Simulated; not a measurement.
Compare A (`C=COBO`) with its isomer B (`CC1OB1O`).

Computed with an electronic-structure code on PBE0-D4/def2-TZVP structures; ΔE is electronic, products minus reactants. CBS: MP2 limit from def2 TZ/QZ plus the TZ coupled-cluster correction, frozen cores. Functionals use def2-TZVPP. One conformer a species, not always the lowest.

A:

Z-matrix (Å, degrees):
```
C
C 1 1.324
H 1 1.081 2 119.4
H 1 1.083 2 122.2 3 179.6
O 2 1.358 1 125.7 3 -179.1
H 2 1.085 1 122.3 3 -1.5
B 5 1.362 2 123.8 1 -42.5
O 7 1.354 5 116.1 2 172.0
H 7 1.199 5 121.2 2 -9.1
H 8 0.958 7 112.6 5 177.4
```

B:

Z-matrix (Å, degrees):
```
C
C 1 1.497
H 1 1.094 2 109.5
H 1 1.092 2 111.8 3 119.6
H 1 1.094 2 111.3 3 -119.0
O 2 1.521 1 114.5 3 -170.2
B 2 1.510 1 125.5 3 -110.3
H 2 1.089 1 114.2 3 61.6
O 7 1.343 2 159.4 1 82.4
H 9 0.959 7 113.5 2 3.0
```

Problem. Which isomer does CCSD(T)/CBS put lower? Give the gap. (An estimate is asked.)

Solution. The calculation gave: A, by 44.4 kJ/mol.

Problem. Give E(B) − E(A) in kJ/mol with LDA (SPW92), ωB97M-V, CCSD(T)/def2-TZVPP, r2SCAN-D4, BLYP-D4, CCSD/def2-TZVPP, PBE-D4. (Estimate.)

Solution. The program gave: LDA (SPW92) 27.7, ωB97M-V 39.9, CCSD(T)/def2-TZVPP 44.2, r2SCAN-D4 35.0, BLYP-D4 49.2, CCSD/def2-TZVPP 46.0, PBE-D4 28.7. None reverses the order clearly.

Problem. Does the order hold for the free energy at 298.15 K (harmonic terms from PBE0-D4)? (Best estimate.)

Solution. The program gave: Yes: G(B) − G(A) = +49.9 kJ/mol, for one conformer each.

Largest T1 diagnostic: 0.013.

From BLYP to BHLYP (50 % exact exchange), in def2-TZVPP and without D4, E(B) − E(A) moves by +5.6 kJ/mol. In def2-TZVPP, CCSD(T) changes the Hartree–Fock value by −27.1 kJ/mol (the triples alone add −1.9 kJ/mol) and MP2 changes it by −36.4 kJ/mol.

Wall-clock times of runs on species here (10 atoms): BLYP-D4/def2-TZVPP single point (2 runs), 2.5 to 3 s each; PBE0-D4/def2-TZVPP single point (2 runs), 3.2 to 3.6 s each; r2SCAN-D4/def2-TZVPP single point (2 runs), 6.5 s each; wB97M-V/def2-TZVPP single point (2 runs), 14 to 15 s each; PBE0-D4/def2-TZVP relaxation (2 runs), 33 s each; CCSD(T)/def2-TZVPP single point (2 runs), 2.7 to 2.8 min each. They ran on 2 threads of Arm Neoverse V1 or Arm Neoverse V2. The hosts were shared, and the program was a development build.
